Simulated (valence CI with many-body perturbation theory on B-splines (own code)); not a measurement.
Values are calculated unless marked as measured or tabulated.
## Hyperfine factors and g values of Db XXIII

Method: relativistic CI+MBPT: five valence electrons over a frozen Dirac-Fock core [Xe] 4f14 5d10, radial functions for each j: 7 s, 7 p, 7 d, 7 f, 4 g, 2 h, with the one-electron correlation potential Σ1 (screened to all orders), the two-electron term Σ2, the three-electron term Σ3, Breit, model QED; selected single and double excitations, second order for the rest, scaled by the run's own slope (own B-spline code, finite nucleus).

No measured spectrum was set against this ion. As an estimate, terms of the open shell hold to a few per cent of their energy, and close levels can change places; configurations with another count of f electrons can be misplaced by thousands of cm⁻¹. Core correlation moves these levels by up to 13000 cm⁻¹, and in measured spectra 5 to 20 % of such shifts remained as error; rates that hang on mixing are uncertain with them. Among the levels kept, up to 390 cm⁻¹ of a level comes from second order outside the variational space, and about a tenth of that is noise between levels of different J, which matters for small intervals. The start configuration was taken from a lighter ion of the sequence.

A/g_I is the dipole constant over the nuclear g factor μ/I (μ in nuclear magnetons, uniformly magnetised nucleus), B/Q the quadrupole constant per barn. Both hold the static response of the core; the bare values leave it out. Large factors of s and p1/2 electrons are usually good to 5 to 10 %; those of open d and f shells near neutrality can be off by tens of per cent, and small factors of p3/2, d and f electrons come from cancelling terms and can be off by a factor of two or in sign, in half-filled shells by more. B is blank for J = 1/2, where it vanishes, and for nearly pure S terms. Energies count from the lowest level.

Levels are named by their leading jj configuration (3d3/2^4 stands for four electrons in 3d with j = 3/2), which in mixed levels can hold well under half, so a name can repeat and another be missing. Letters in brackets count levels of one name in rising energy.

```csv
Level,E (cm⁻¹),g,A/g_I (MHz),A/g_I bare,B/Q (MHz/b),B/Q bare
(5f5/2^3 6s^2) J=9/2,0.0,0.796,2900,2950,809,682
(5f5/2^3 6s^2) J=3/2,20991,0.772,2550,2520,-414,-367
(5f5/2^2 5f7/2 6s^2) J=11/2 [a],33441,0.976,2370,2720,1790,1270
(5f5/2^3 6s^2) J=5/2,34748,0.779,2990,2900,757,597
(5f5/2^2 5f7/2 6s^2) J=9/2 [a],46430,1.007,2360,2920,-1730,-1360
(5f5/2^2 5f7/2 6s^2) J=13/2,51671,1.036,2250,2830,4590,3250
(5f5/2^2 5f7/2 6s^2) J=3/2 [a],52935,1.344,1300,2450,-1470,-1230
(5f5/2^2 5f7/2 6s^2) J=5/2 [a],52937,0.975,2340,2570,-3400,-2590
(5f5/2^2 5f7/2 6s^2) J=7/2 [a],55149,1.006,2370,2890,-3780,-2870
(5f5/2^2 5f7/2 6s^2) J=7/2 [b],63088,1.067,2100,2500,2050,1410
(5f5/2^2 5f7/2 6s^2) J=15/2,63347,1.062,2150,2880,8040,5690
(5f5/2^2 5f7/2 6s^2) J=3/2 [b],71132,1.061,2260,3000,963,842
(5f5/2^2 5f7/2 6s^2) J=1/2,71138,0.271,4650,5100,,
(5f5/2^2 5f7/2 6s^2) J=5/2 [b],71323,1.131,2100,2950,3270,2490
(5f5/2^2 5f7/2 6s^2) J=11/2 [b],71732,1.061,2100,2670,3080,2020
(5f5/2^2 5f7/2 6s^2) J=9/2 [b],76326,1.127,1960,2650,2890,1930
(5f5/2 5f7/2^2 6s^2) J=13/2 [a],79122,1.017,2290,2540,4780,3550
(5f5/2 5f7/2^2 6s^2) J=9/2 [a],89140,1.074,2170,2770,-2320,-1690
(5f5/2 5f7/2^2 6s^2) J=15/2,91471,1.071,2100,2580,7350,5280
(5f5/2 5f7/2^2 6s^2) J=7/2 [a],91512,1.059,2110,2390,-3280,-2440
(5f5/2 5f7/2^2 6s^2) J=11/2 [a],93748,1.075,2050,2410,1390,897
(5f5/2 5f7/2^2 6s^2) J=3/2 [a],94955,1.251,1590,1970,-599,-363
(5f5/2 5f7/2^2 6s^2) J=5/2 [a],101910,1.182,1990,2620,-3840,-2880
(5f5/2 5f7/2^2 6s^2) J=9/2 [b],104370,1.054,2170,2380,3010,2220
(5f5/2 5f7/2^2 6s^2) J=7/2 [b],104380,1.335,1380,2600,6500,4620
(5f5/2 5f7/2^2 6s^2) J=1/2,106890,0.388,6080,5760,,
(5f5/2 5f7/2^2 6s^2) J=11/2 [b],107280,1.114,2030,2720,943,612
(5f5/2^4 6s) J=7/2,107730,0.544,-107000,-102000,-2790,-2040
(5f5/2 5f7/2^2 6s^2) J=13/2 [b],111100,1.058,2240,2760,4670,3520
(5f5/2 5f7/2^2 6s^2) J=3/2 [b],113290,1.012,2050,2490,3330,2390
(5f5/2 5f7/2^2 6s^2) J=17/2,114450,1.057,2150,2610,12600,9270
(5f5/2 5f7/2^2 6s^2) J=5/2 [b],118490,1.002,2570,3210,-262,-134
(5f5/2^4 6s) J=9/2,118700,0.898,66200,62600,-2930,-2200
(5f7/2^3 6s^2) J=15/2,127920,1.069,2090,2290,6800,5020
(5f7/2^3 6s^2) J=9/2,128120,1.125,2110,2680,-670,-451
(5f5/2^4 6s) J=3/2,129920,0.585,-170000,-161000,2400,1860
(5f5/2 5f7/2^2 6s^2) J=7/2 [c],132180,1.034,2120,1860,9460,7020
(5f5/2^4 6s) J=5/2,133620,1.188,171000,163000,2920,2240
(5f5/2 5f7/2^2 6s^2) J=7/2 [d],137510,1.087,1870,2680,2210,1610
(5f5/2^3 5f7/2 6s) J=11/2,139300,1.038,48800,46800,-1830,-1470
```

The calculation behind this needed 24 min of wall time on one thread of Intel Xeon at 2.3 GHz. The host was shared with other jobs.
